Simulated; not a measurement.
All values below come from CAM-B3LYP-D3(BJ)/def2-SVP // PBE0-D3(BJ)/def2-SVP. All species are isolated molecules in the gas phase.

Reference species: adamantane-like cage (HGe)3(ethylGe)O6 (neutral, multiplicity 1).

| Item | Result |
|---|---|
| dipole moment | 1.41 D |
| HOMO–LUMO gap | 11.09 eV |
| LUMO | 1.09 eV |
| HOMO | -10.00 eV |

After one change: the dipole moment rises by 0.71 D; the HOMO–LUMO gap rises by 0.06 eV; the LUMO falls by 0.49 eV; the HOMO decreases by 0.55 eV.

Q: Name the change that produced these shifts. The new species is one of these.
(A) adamantane-like cage (HGe)3(trifluoromethylGe)O6
(B) adamantane-like cage (HGe)3(tert-butylGe)O6
(C) adamantane-like cage (HGe)3(2,2,2-trifluoroethylGe)O6
(D) adamantane-like cage (HGe)3(phenylGe)O6

A: A, adamantane-like cage (HGe)3(trifluoromethylGe)O6
